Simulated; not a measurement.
Worked example: CBr2Cl2 + SnH3F → CBr2ClF + SnH3Cl

Gas-phase species: CBr2Cl2 (dibromodichloromethane) `ClC(Cl)(Br)Br`, singlet; SnH3F `[F][SnH3]`, singlet; CBr2ClF (dibromochlorofluoromethane) `FC(Cl)(Br)Br`, singlet; SnH3Cl `[Cl][SnH3]`, singlet. The partners trade Cl for F: C–Cl and Sn–F bonds give way to C–F and Sn–Cl.

Shapes, held fixed at every level: PBE0-D4/def2-TZVP. Programs: an electronic-structure code. The zero-point and thermal change to 298 K, harmonic and unscaled (PBE0-D4/def2-TZVP), is +2.2 kJ/mol.

At CCSD(T)/def2-TZVPP; 1 Eh = 2625.50 kJ/mol:

| species | energy (Eh) |
| --- | --- |
| CBr2Cl2 | -6102.872812 |
| SnH3F | -315.202823 |
| CBr2ClF | -5742.890753 |
| SnH3Cl | -675.203811 |

Problem. Work out ΔH(298 K) of the reaction at this level.

Solution. 
1. Products less reactants: (-5742.890753) + (-675.203811) − [(-6102.872812) + (-315.202823)] = -0.018929 Eh = -49.7 kJ/mol.
2. With the thermal change: -49.7 + (+2.2) = -47.5 kJ/mol.

Other levels give -58.7 (CCSD(T)/def2-SVP) to -37.0 kJ/mol (MP2/def2-TZVPP). No measured value is set beside it here. For atoms past krypton def2 sets carry core potentials with scalar relativity. Relativity is left out for Br. Outer-core shells of Br, Sn are correlated, in sets that cover them unevenly. The median of the other correlated levels is -56.8 kJ/mol.

Run times: 28 timed runs behind this (inputs of 5 atoms) took 0.55 s to 1.9 min of wall time each (median 3.6 s), on 2 to 4 threads (processor not recorded). Among them: CCSD(T)/def2-SVP single point (4 runs), 0.65 to 6.5 s each; CCSD(T)/def2-TZVPP single point (4 runs), 5.5 s to 1.9 min each; PBE0-D4/def2-TZVP vibrational analysis (4 runs), 15 to 84 s each. Each time covers all that its run computed. The program was a development build.
